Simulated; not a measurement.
Results of a calculation; reference values are marked as such.
All-electron atom: Pa88+ in [He] 2s1 (the NIST ground configuration).

Level of theory: scalar-relativistic Kohn-Sham, r2SCAN, spin-polarised, spherical densities, finite nucleus; open shells are filled with parallel spins first (spin-orbit coupling, left out, can overturn this in heavy ions); meta-GGA in the generalised Kohn-Sham scheme; Fermi nuclear charge, rms radius 5.6995 fm (a radial shooting solver on a logarithmic mesh with Libxc functionals).

Energy parts (eV):
| part | energy |
|---|---|
| total | -287737.17 |
| kinetic | 379528.38 |
| electron-nucleus | -670319.12 |
| Hartree | 5257.65 |
| exchange-correlation | -2204.09 |

Orbitals (lengths in bohr, moments of r in powers of bohr):
\begin{tabular}{lrrr}
orbital & occ. & eigenvalue (eV) & <r^2> \\ \hline
1s up & 1 & -125683.2 & 0.0002675 \\
1s down & 1 & -125647.6 & 0.0002674 \\
2s up & 1 & -31907.80 & 0.003728 \\
\end{tabular}

The highest occupied level is 2s up at -31908 eV. The density falls to 0.001 e/bohr^3 at r = 0.22 bohr. The spin density at the nucleus is 436508 e/bohr^3 (1s 1737, 2s 434771). The electron density at the nucleus is 5.708e+06 e/bohr^3 (large components only). Summed over all electrons, <r^2> = 0.004263 bohr^2, which gives a Langevin (diamagnetic) susceptibility term of -0.00338 x 10^-6 cm^3/mol. Spin moment in Bohr magnetons: 1.

Run time: the calculation behind this took 0.05 s on one thread (processor not recorded).
